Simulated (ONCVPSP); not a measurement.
**Scattering properties, ONCV potential for neptunium (Np)**

| Quantity | Value |
| --- | --- |
| Element | Np |
| Generator | ONCVPSP 4.0.1 |
| Type | optimised norm-conserving Vanderbilt (ONCV) |
| Functional | PBE |
| Relativity | scalar-relativistic |
| Frozen core | [Xe] 4f14 |
| Valence charge | 25 |
| Reference configuration | 5d10 5f4 6s2 6p6 6d1 7s2 |
| Partial waves | 6s+7s: rc 2.50 bohr, ncon 3, nbas 6, qcut 5.5 1/bohr, 2 projectors; 6p: rc 2.40 bohr, ncon 3, nbas 8, qcut 5.9 1/bohr, 2 projectors, debl 2 Ha; 5d+6d: rc 1.50 bohr, ncon 4, nbas 8, qcut 11.4 1/bohr, 2 projectors; 5f: rc 1.10 bohr, ncon 5, nbas 8, qcut 8.7 1/bohr, 2 projectors, debl 3.4 Ha |
| Local potential | polynomial inside 0.95 bohr (lpopt 5, dvloc0 0 Ha) |
| Core correction | Teter function, fcfact 5.25, rcfact 1.35 |

The phase is arctan(r·R′/R) of the radial function R(r), unwrapped; energies in Ha, scanned from -5 to 5 Ha. A pole is an energy at which the radial function vanishes at the test radius. The pseudo phase is shifted by a multiple of π to meet the all-electron one at the reference energy, and phase errors are pseudo minus all-electron; the curves can meet again beyond the range given. Levels narrower than the energy grid can be missing from the lists of poles.

Problem. For each channel, where are the poles, and over which energies does the pseudopotential scatter like the atom?

Solution.

| channel | radius (bohr) | reference energy (Ha) | poles, all-electron | poles, pseudo | unbroken range about the reference energy with phases within 0.05 rad | phase error 1 Ha above the reference energy (rad) |
| --- | --- | --- | --- | --- | --- | --- |
| s | 2.54 | -0.16 | -1.72, 2.51 | -1.72, 2.26, 3.56 | below 2.5 | -0.004 |
| p | 2.43 | -0.88 | -0.44, 4.38 | -0.44, 4.22 | the whole range | -0.000 |
| d | 1.53 | -0.08 | -3.50 | -3.50 | the whole range | +0.000 |
| f | 1.12 | -0.16 | 4.47 | 4.47 | the whole range | +0.000 |

Note: ghosts flagged at negative energy: s at -420.0 eV, p at -194.2 eV; GHOST(+) flags only above 600 eV. A true bound ghost makes a file unfit for plane-wave use.

Phases in the s channel:

| E (Ha) | all-electron | pseudo |
| --- | --- | --- |
| -4.96 | 1.411 | 1.411 |
| -4.48 | 1.398 | 1.398 |
| -4.00 | 1.381 | 1.381 |
| -3.52 | 1.359 | 1.359 |
| -3.04 | 1.323 | 1.323 |
| -2.56 | 1.249 | 1.249 |
| -2.08 | 0.732 | 0.731 |
| -1.60 | -1.664 | -1.664 |
| -1.12 | -1.834 | -1.834 |
| -0.64 | -2.006 | -2.006 |
| -0.16 | -2.443 | -2.443 |
| 0.32 | -3.702 | -3.704 |
| 0.80 | -4.338 | -4.341 |
| 1.28 | -4.532 | -4.538 |
| 1.76 | -4.625 | -4.636 |
| 2.24 | -4.685 | -4.709 |
| 2.72 | -4.732 | -4.846 |
| 3.20 | -4.777 | -7.758 |
| 3.68 | -4.833 | -7.872 |
| 4.16 | -4.920 | -7.929 |
| 4.64 | -5.133 | -7.995 |

The phases are scanned on a grid, which can step over a narrow ghost, so a range of agreement may be shorter than given.

The ONCVPSP run behind this needed 4.5 s of wall time on one thread (processor not recorded).
